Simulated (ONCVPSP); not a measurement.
# Building the ONCV potential for In (LDA (Perdew-Zunger), scalar-relativistic).

ONCVPSP 4.0.1 input, shortened (lines: element, Z, core and valence counts, functional; n l f; lmax; l rc ep ncon nbas qcut; lloc lpopt rc5 dvloc0; l nproj debl; icmod fcfact rcfact), LDA (Perdew-Zunger), scalar-relativistic:

```
  In 49.00    7    4        3      upf
    1    0    2.00
    2    0    2.00
    2    1    6.00
    3    0    2.00
    3    1    6.00
    3    2   10.00
    4    0    2.00
    4    1    6.00
    4    2   10.00
    5    0    2.00
    5    1    1.00
    2
    0    2.05    0.00    3    6    2.90
    1    1.45    0.00    3    7    7.50
    2    1.25    0.00    3    7   12.80
    4    1    1.20    2.00
    0    2    1.30
    1    2    1.50
    2    3    2.50
    2    0.45    1.15
```

All-electron outer shells of the reference configuration (LDA (Perdew-Zunger), scalar-relativistic, ld1.x):

```
shell  level (eV)  outermost node (bohr)  outermost maximum (bohr)
   3d     -433.01                      –                      0.26
   4s     -119.46                   0.41                      0.77
   4p      -78.05                   0.42                      0.82
   4d      -18.71                   0.40                      0.94
   5s       -8.49                   1.02                      2.13
   5p       -2.70                   1.14                      2.85
```

Calculated quality:

```
Cutoffs needed             : 43 Ha and 52 Ha (the cutoffs (Ha) at which the residual kinetic energy of the hardest occupied pseudo-wave falls to 1 and 0.1 mHa per electron)
Ghost test                 : ghosts flagged at negative energy: s at -19.5 eV; no localised positive-energy state flagged; a true bound ghost makes a file unfit for plane-wave use
Configuration tests        : 1 of 4 tests not solved or not reliable
rms error of d²Exc/dni dnj : 2.97 mHa without and 0.76 mHa with the model core
```

Generation and tests took about 3.1 s on one core of a shared server CPU.
